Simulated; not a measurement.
`C[AsH]C[SiH3]` + `CC(=O)O` → `CC(=O)O[SiH3]` + `C[AsH]C`  (ligand exchange at the Si–C bond)

Calculated with an electronic-structure code (gas phase, PBE0-D4/def2-TZVP geometries, no zero-point term in ΔE). CBS: MP2 limit from def2 TZ/QZ plus the TZ coupled-cluster correction, frozen cores. DFT in def2-TZVPP. B3LYP here is the variant with VWN-RPA as its local correlation; programs differ in this. HSE06 is defined as in plane-wave codes. For As outer-core shells are correlated without core-valence functions, which leaves a few kJ/mol of doubt a bond. Scalar relativity is left out up to krypton. One conformer a species, not always the lowest.

```csv
level,ΔE (kcal/mol),difference from CCSD(T)/CBS
LDA (SPW92),-16.3,2.7
revPBE-D4,-16.2,2.8
r2SCAN-D4,-18.8,0.2
HSE06-D4,-16.8,2.2
BHLYP-D4,-20.5,-1.5
CAM-B3LYP-D4,-20.2,-1.2
ωB97X-V,-19.1,-0.1
ωB97M-V,-18.9,0.1
r2SCAN,-18.9,0.1
B3LYP,-20.0,-1.0
r2SCAN0,-19.0,0.0
CAM-B3LYP,-20.6,-1.6
CCSD(T)/def2-SVP,-18.0,1.0
SCS-MP2/def2-TZVPP,-20.2,-1.2
CCSD(T)/def2-TZVPP,-19.2,-0.2
CCSD/CBS(def2),-19.5,-0.5
CCSD(T)/CBS,-19.0,0
```

Largest T1 diagnostic among the species: 0.015.

Leaving LDA and LC-ωPBE aside and taking each functional with its dispersion term where it has one, the values, not all of them listed here, spread over 4.3 kcal/mol, from BHLYP-D4 to PBE-D4. At CCSD(T), def2-SVP lies +1.0 kcal/mol from the extrapolated value and def2-TZVPP −0.2 kcal/mol. In def2-TZVPP, CCSD(T) changes the Hartree–Fock value by +3.8 kcal/mol (the triples alone add +0.4 kcal/mol) and MP2 changes it by +3.8 kcal/mol.

CCSD(T)/CBS has its own doubt, a few kJ/mol and more with outer-core shells, so smaller differences from it don't rank the levels.

Wall-clock times of runs on species here (8 to 13 atoms): revPBE-D4/def2-TZVPP single point (4 runs), 0.85 to 3.3 s each; CAM-B3LYP-D4/def2-TZVPP single point (4 runs), 1.3 to 6 s each; wB97X-V/def2-TZVPP single point (4 runs), 2.8 to 12 s each; PBE0-D4/def2-TZVP vibrational analysis (4 runs), 43 s to 3.7 min each. They ran on 2 to 4 threads of virtual AMD Turin (where recorded). Some hosts were shared with other jobs. The program was a development build.
